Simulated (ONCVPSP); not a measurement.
iron: ONCV pseudisation with PBE, scalar-relativistic reference atom.

Fe (Z = 26), optimised norm-conserving Vanderbilt (ONCV), made with ONCVPSP 4.0.1 (PBE, scalar-relativistic). Core [Ne], reference 3s2 3p6 3d6 4s2. Waves: 3s+4s: rc 1.45 bohr, ncon 4, nbas 7, qcut 8.2 1/bohr, 2 projectors; 3p: rc 1.48 bohr, ncon 3, nbas 7, qcut 11.7 1/bohr, 3 projectors, debl 2.4 Ha; 3d: rc 1.55 bohr, ncon 4, nbas 8, qcut 10.4 1/bohr, 2 projectors, debl 1.6 Ha; f scattering state at 0.29 Ha: rc 1.00 bohr, ncon 3, nbas 7, qcut 10.2 1/bohr, local. Local part: the f channel. Core correction: none.

All-electron outer shells of the reference configuration (PBE, scalar-relativistic, ld1.x):

| shell | level (eV) | outermost node (bohr) | outermost maximum (bohr) |
| --- | --- | --- | --- |
| 2p | -698.45 | – | 0.18 |
| 3s | -94.02 | 0.33 | 0.70 |
| 3p | -60.04 | 0.30 | 0.72 |
| 3d | -7.50 | – | 0.71 |
| 4s | -5.29 | 1.00 | 2.41 |

(1) Estimate the cutoffs (Ha) at which the residual kinetic energy of the hardest occupied pseudo-wave falls to 1 and 0.1 mHa per electron.

(2) Does the potential have ghost states?

(3) Which valence shell sets the plane-wave cutoff?

(4) Tests: 3s2 3p6 3d6 4s1; 3s2 3p6 3d6 4s0; 3s2 3p6 3d5 4s0; 3s1 3p6 3d6 4s2. Which has the largest error in its energy relative to the reference configuration, and how large is it?

Answers

(1) 42 Ha and 47 Ha.

(2) No bound ghost flagged; no localised positive-energy state flagged.

(3) 3d: 42 Ha for 1 mHa per electron, against 34 Ha for 3p.

(4) 3s1 3p6 3d6 4s2, with -346 meV (all-electron minus pseudo) on +101.88 eV.

Timing: the ONCVPSP run behind this took 4.3 s of wall time on one thread (processor not recorded).
